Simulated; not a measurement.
Reactions of `[SiH3]C=[CH][GeH3]`.

Calculated with an electronic-structure code (gas phase, PBE0-D4/def2-TZVP geometries, no zero-point term in ΔE). CCSD(T)/CBS is the MP2 limit (def2-TZVPP, def2-QZVPP) plus CCSD(T) − MP2 in def2-TZVPP, frozen cores. This one scheme is used for every species. Double bonds are as drawn, so ΔE can hold a change between cis and trans. DFT in def2-TZVPP. For As, Br, Ge outer-core shells are correlated without core-valence functions, which leaves a few kJ/mol of doubt a bond. Scalar relativity is left out up to krypton. Each species was taken in one conformer, which may not be the lowest. Close contacts that the SMILES don't draw, and that count in the energies: Cl···B 2.15 Å in `BC(F)Cl`; Cl···B 2.11 Å in `B[C](F)(Cl)[GeH3]`.

```csv
reaction,CCSD(T)/CBS(def2) (kJ/mol)
`[SiH3]/C=[CH]/[GeH3]` + `BO[SiH3]` → `[SiH3]BO[SiH3]` + `C=[CH][GeH3]`,23
`[SiH3]/C=[CH]/[GeH3]` + `BC(F)Cl` → `B[C](F)(Cl)[GeH3]` + `C=C[SiH3]`,9
`[SiH3]/C=[CH]/[GeH3]` + CH₃OH → `CO/C=C/[SiH3]` + GeH₄,18
`[SiH3]/C=[CH]/[GeH3]` + `CCBr` → `[GeH3][CH2]CBr` + `C=C[SiH3]`,4
`[SiH3]/C=[CH]/[GeH3]` + `CCl` → `[SiH3]/C=C\CCl` + GeH₄,?
`[SiH3]/C=[CH]/[GeH3]` + `NC1=C[SiH2]1` → `NC1=C[SiH]1[SiH3]` + `C=[CH][GeH3]`,-4
`[SiH3]/C=[CH]/[GeH3]` + `C[AsH]C` → `C[As](C)[SiH3]` + `C=[CH][GeH3]`,?
`[SiH3]/C=[CH]/[GeH3]` + `[GeH3][SiH2][SiH2][SiH2][GeH3]` → `[GeH3][SiH2][SiH2][SiH2][GeH2][GeH3]` + `C=C[SiH3]`,?
`[SiH3]/C=[CH]/[GeH3]` + `CN[SiH2]F` → `C[N]([GeH3])[SiH2]F` + `C=C[SiH3]`,-20
`[SiH3]/C=[CH]/[GeH3]` + `C=CS` → `C=C[S][GeH3]` + `C=C[SiH3]`,-56
```

Question: Fill in the missing values. (Best estimate.)

Answer: the program gave: `[SiH3]/C=[CH]/[GeH3]` + `CCl` → `[SiH3]/C=C\CCl` + GeH₄: +18.8 kJ/mol; `[SiH3]/C=[CH]/[GeH3]` + `C[AsH]C` → `C[As](C)[SiH3]` + `C=[CH][GeH3]`: -27.8 kJ/mol; `[SiH3]/C=[CH]/[GeH3]` + `[GeH3][SiH2][SiH2][SiH2][GeH3]` → `[GeH3][SiH2][SiH2][SiH2][GeH2][GeH3]` + `C=C[SiH3]`: -53.1 kJ/mol.

Largest T1 diagnostic: 0.014, for `[SiH3]BO[SiH3]`.

Wall-clock times of runs on species here (5 to 20 atoms): PBE0-D4/def2-TZVPP single point (24 runs), 0.7 to 11 s each on 2 to 4 threads, plus one NVIDIA H100 GPU for 3 of the runs; PBE0-D4/def2-TZVP vibrational analysis (19 runs), 16 s to 3.3 min each on 2 to 4 threads, plus one NVIDIA H100 GPU for one of the runs. They ran on various AMD EPYC, Arm Neoverse and Intel Xeon processors (where recorded). Some hosts and some GPUs were shared with other jobs. The program was a development build.
